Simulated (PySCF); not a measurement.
Compound: Au(NCMe)(OMe), C3H6AuNO (singlet state).
Structure used (PBE0-D3(BJ)/def2-SVP), in Å, numbered top down from 1:
```xyz
12
C3H6AuNO angstrom
Au     0.0701   -0.3865   -0.9161
N      0.0557   -0.4803    1.0428
C      0.0448   -0.5203    2.1961
C      0.0262   -0.5726    3.6418
H     -0.0056   -1.6197    3.9764
H     -0.8622   -0.0499    4.0253
H      0.9284   -0.0934    4.0491
O      0.0954   -0.4120   -2.8596
C     -0.0316    0.7574   -3.5929
H     -0.9851    1.3006   -3.4186
H     -0.0073    0.5046   -4.6712
H      0.7867    1.4895   -3.4223
```

Level of theory: PySCF 2.14.0, PBE0-D3(BJ)/def2-SVP geometry optimisation, gas phase, def2 core potentials past Kr.

Which atoms are bound to Au1, and at what distances?

2 atoms: O8 1.944 Å, N2 1.961 Å. The nearest atom not counted as bound is C9, at 2.91 Å.

What is the shape at Au1?

Almost linear: angle 176.5°.

What are the other bond lengths?

N2–C3 1.154 Å; C3–C4 1.447 Å; C4–H5, C4–H6, C4–H7 1.100 Å; O8–C9 1.386 Å; C9–H10, C9–H11, C9–H12 1.110 Å.

Give some angles away from the centre.

Au1–N2–C3 179.2°, N2–C3–C4 179.8°, Au1–O8–C9 121.1°.

Point group: near Cs, missed by 0.25 Å at most; the miss may be what the optimiser left on a soft mode. Charge 0, singlet. PBE0-D3(BJ)/def2-SVP frequencies: not computed here.

Cost: a run of the PBE0-D3(BJ)/def2-SVP geometry optimisation behind this (12 atoms in its input) needed 56 s of wall time on one thread of Arm Neoverse V2, with a peak memory of 0.56 GiB. The host was shared with other jobs, which can slow a run.
